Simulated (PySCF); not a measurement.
Au, doublet (core potentials on Au).

The PySCF input:
```python
from pyscf import gto, scf, dft

mol = gto.M(
    atom='''
Au    0.00000000    0.00000000    0.00000000
''',
    basis='def2-tzvp',
    ecp={'Au': 'def2-tzvp'},
    spin=1,
    verbose=4,
)

mf = dft.UKS(mol)
mf.xc = 'b3lyp'
mf.kernel()
mf.analyze()
```

### Question
What does this run give for the dipole moment, number of basis functions, total energy, HOMO energy, <S^2>?

### Answer

```
Item                               Result
-------------------------  --------------
dipole moment                      0.00 D
number of basis functions              40
total energy               -135.760725 Ha
HOMO energy                      -6.60 eV
<S^2>                               0.751
```

These values belong to the state on which the SCF converged, which isn't shown to be the lowest.
